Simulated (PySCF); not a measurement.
Compound: C7H8OS.
Numbering: `[cH:1]1[cH:2][s:3][c:4]([CH:5]2[CH2:6][O:7][CH2:8]2)[cH:9]1` (hydrogens: H10 on C1; H11 on C2; H12 on C5; H13, H14 on C6; H15, H16 on C8; H17 on C9)

Geometry (PBE0-D3(BJ)/def2-SVP, Å), atoms numbered from 1 in this order:
```
atom  x, y, z in Å
C1     2.662    0.174    0.575
C2     2.995    0.639   -0.671
S3     1.602    0.859   -1.648
C4     0.543    0.327   -0.394
C5    -0.930    0.271   -0.605
C6    -1.833    0.902    0.477
O7    -2.454   -0.344    0.768
C8    -1.664   -1.025   -0.197
C9     1.260   -0.005    0.733
H10    3.397   -0.034    1.353
H11    3.985    0.864   -1.064
H12   -1.180    0.605   -1.622
H13   -2.551    1.657    0.111
H14   -1.286    1.318    1.341
H15   -2.273   -1.492   -0.991
H16   -1.011   -1.796    0.250
H17    0.791   -0.367    1.650
```

Linear response at PBE0/def2-SVPD (PySCF, frozen core in the response, non-relativistic).

Static isotropic polarisability: 99.64 au (14.77 Å³), principal values 76.8, 99.6, 122.6 au.

Problem. What is the polarisability at 1064 nm and at the sodium D line?

Solution. 100.68 au at 1064 nm (+1.0 %), 103.21 au at 589.3 nm (+3.6 %). The rise at 589.3 nm is 3.43 times that at 1064 nm; a pure ω² law gives 3.26. The lowest singlet lies at 225 nm, shorter than both wavelengths.

Problem. What is the isotropic C6 coefficient between two such molecules, C6 = (3/π)∫α(iω)² dω?

Solution. 3944 au (Eh·bohr⁶) by a ten-point quadrature over imaginary frequencies, which is 2360 eV·Å⁶ or 227 J·nm⁶/mol.

Problem. Which effective excitation energy ω̄ makes London's formula C6 = (3/4)α²ω̄ exact here?

Solution. ω̄ = 4·C6/(3α²) = 0.530 Eh = 14.4 eV. A one-pole form α(ω) = α/(1 − ω²/ω̄²) fitted to the 1064 nm value gives 11.5 eV.

Problem. The lowest 6 singlets have (eV, f): 5.51, 0.179; 5.74, 0.003; 5.82, 0.058; 5.86, 0.000; 6.22, 0.000; 6.33, 0.000. What share of the static polarisability do they carry in the sum over states α = Σ f/ω²?

Solution. 5.71 au, 5.7 % of α; the largest term, 4.37 au, is that of the state at 5.51 eV. Their oscillator strengths add up to 0.24. Higher states carry the rest.

Problem. What three-body coefficient follows from the one-pole estimate C9 = (3/4)·α·C6?

Solution. 295000 au. This is an estimate from the two numbers above, not a computed integral.

Problem. What n − 1 at the D line would an ideal gas of it have at 273.15 K and 1 atm (2.6868 × 10¹⁹ cm⁻³), by n − 1 = 2π·N·α′?

Solution. 25.82 × 10⁻⁴, a formal value whether or not that pressure can be reached.

Problem. How anisotropic is the static polarisability, by Δα² = ½[(α1 − α2)² + (α2 − α3)² + (α3 − α1)²]?

Solution. Δα = 39.7 au, or 0.40 of the isotropic value.

Problem. What molar refraction at the D line follows from R = (4π/3)·N_A·α′, with α′ the polarisability volume?

Solution. α′ = 15.29 Å³ gives R = 38.58 cm³/mol, for isolated, non-vibrating species.

Cost: about 2.8 min of CPU time on one thread (grids of density and orbitals included); the machine was shared, so the figure is rough. This is the whole response run at PBE0/def2-SVPD, SCF included.

One conformer stands for the species.
